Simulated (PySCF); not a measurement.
## Distorted geometries of [Dy(C6H6)Cl2]+

[Dy(C6H6)Cl2]+ (singlet in the valence; each metal's 4f electrons, 9 of them, lie in its core potential, out of spins and levels). PySCF 2.14.0, RKS r2SCAN, Dy lcecp-1-SVP with ECP55, C def2-SVP, H def2-SVP, Cl def2-SVP; non-relativistic Hamiltonian with scalar-relativistic core potentials where named; density fitting; no spin-orbit coupling. Relaxed geometry:

```xyz
15

Dy    0.0000    0.0000   -0.4813
C     1.2223    0.7035    2.0151
C     0.0000    1.4051    2.0069
C    -1.2223    0.7035    2.0151
C    -1.2223   -0.7035    2.0151
C     0.0000   -1.4051    2.0069
C     1.2223   -0.7035    2.0151
H     2.1705    1.2500    2.0187
H     0.0000    2.5005    2.0157
H    -2.1705    1.2500    2.0187
H    -2.1705   -1.2500    2.0187
H     0.0000   -2.5005    2.0157
H     2.1705   -1.2500    2.0187
Cl    2.1201    0.0000   -1.6734
Cl   -2.1201    0.0000   -1.6734
```

Problem. Order these distorted geometries by energy above the relaxed one, lowest first.
A.
```xyz
15

Dy    0.0280    0.0026   -0.4619
C     1.2242    0.6537    1.9904
C     0.0064    1.4223    2.0267
C    -1.2379    0.7183    2.0100
C    -1.2071   -0.6529    2.0335
C    -0.0300   -1.3893    1.9750
C     1.2240   -0.7128    2.0235
H     2.1148    1.2214    1.9946
H     0.0358    2.4593    2.0327
H    -2.1922    1.1886    1.9780
H    -2.1579   -1.2628    2.0122
H    -0.0339   -2.4949    1.9948
H     2.1921   -1.1802    2.0847
Cl    2.1468   -0.0025   -1.6337
Cl   -2.1130    0.0291   -1.7085
```
B.
```xyz
15

Dy   -0.0530    0.0002   -0.4564
C     1.2558    0.6971    2.0077
C    -0.0091    1.3890    2.0382
C    -1.2104    0.7281    2.0436
C    -1.1984   -0.7388    1.9972
C     0.0048   -1.4197    1.9883
C     1.2529   -0.7082    2.0465
H     2.2032    1.2811    1.9946
H    -0.0449    2.4951    2.0035
H    -2.2074    1.2205    2.0187
H    -2.1669   -1.1677    2.0407
H     0.0166   -2.5391    2.0248
H     2.1728   -1.2540    1.9864
Cl    2.1274    0.0263   -1.6686
Cl   -2.1434   -0.0099   -1.7133
```
C.
```xyz
15

Dy    0.0257   -0.0887   -0.6224
C     0.9278    0.7775    2.0365
C     0.0450    1.2389    2.2853
C    -1.0909    0.7157    2.0659
C    -1.4491   -0.8030    2.0186
C     0.4392   -1.1275    2.3402
C     1.1313   -0.8121    2.1523
H     2.1949    1.3461    1.9584
H    -0.0194    2.7231    1.8382
H    -2.1068    1.2988    2.0833
H    -2.0144   -1.2460    1.7662
H    -0.2838   -2.7241    2.0246
H     1.8745   -1.2633    2.0703
Cl    2.1006   -0.1181   -1.9340
Cl   -1.7743    0.0828   -1.7315
```

Solution. B (0.29 eV), A (0.37 eV), C (55.38 eV).

Problem. Which forces (eV/Å) act in the one that lies 0.37 eV up?

Solution. 
```
Dy  -0.63  0.01 -0.40
C   -2.07  2.19  0.48
C   -0.29 -3.53 -0.47
C    1.72  1.20  0.21
C   -1.71 -2.54 -0.51
C    1.65 -0.60  0.58
C   -0.90 -0.90 -0.16
H    1.45  0.56  0.03
H    0.10  2.36  0.00
H   -0.86  0.86  0.10
H    0.72  0.83  0.07
H   -0.17  0.36 -0.04
H    0.36 -0.79 -0.15
Cl   0.12  0.00 -0.06
Cl   0.51  0.00  0.31
```
Forces carry noise of the integration grid, about 0.01 to 0.03 eV/Å.

No frequency check is given that shows the relaxed geometry to be a minimum. An lcecp potential fixes the number of 4f electrons, so in runs with it no electron can move into or out of that shell.

Cost: 4 timed runs behind this (inputs of 15 atoms) took 11 to 85 s of wall time each, on 4 threads of Arm Neoverse V2. The hosts were shared with other jobs.
